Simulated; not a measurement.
Reactions of `CO[Si](O)([SiH3])Br`.

Gas-phase electronic energies from the program, PBE0-D4/def2-TZVP geometries. CBS: MP2 limit from def2 TZ/QZ plus the TZ coupled-cluster correction, frozen cores. This one scheme is used for every species, atoms too. DFT in def2-TZVPP. No spin–orbit coupling; open shells (•) take unrestricted orbitals. Spin–orbit coupling would lower the free atoms: a little for C, O, Si; clearly for Br. Bonds to Br, Ga, Se are less sure, by a few kJ/mol each and by 10 to 20 or more in all where they break to atoms, as the def2 sets lack core-valence functions. Scalar relativity is left out up to krypton. Each species was taken in one conformer, which may not be the lowest.

| reaction | r2SCAN-D4 (kJ/mol) | HF/CBS(def2) (kJ/mol) |
| --- | --- | --- |
| `CO[Si](O)([SiH3])Br` + `CB(C)N` → `CB(N)[SiH3]` + `CO[Si](C)(O)Br` | 1 | 2 |
| `CO[Si](O)([SiH3])Br` + `C[O][Ga]([OH])[Br]` → `C[O][Ga]([Br])[O][SiH3]` + `CO[SiH](O)Br` | -94 | -137 |
| `CO[Si](O)([SiH3])Br` → `C[Si](O)(Br)O[SiH3]` | -213 | -234 |
| `CO[Si](O)([SiH3])Br` → Br• + C• + 7 H• + 2 O• + 2 Si• | 4629 | 3376 |
| `CO[Si](O)([SiH3])Br` + `O=C(O)[SeH]` → `O=C([SeH])O[SiH3]` + `CO[SiH](O)Br` | -75 | -110 |

(1) Give the CCSD(T)/CBS values in the same order. (An estimate is asked.)

Largest T1 diagnostic: 0.014, for `O=C([SeH])O[SiH3]`.

Answers

(1) The program gave: 1, -101, -220, 4640, -84 kJ/mol.

Wall times of runs on species here: PBE0-D4/def2-TZVP vibrational analysis (4 runs), 93 s to 9.2 min each. They ran on 2 threads of Arm Neoverse V1 or Intel Xeon Platinum 8259CL (where recorded), plus one NVIDIA H100 GPU for one of the runs. Some shared hosts and GPUs; development build.
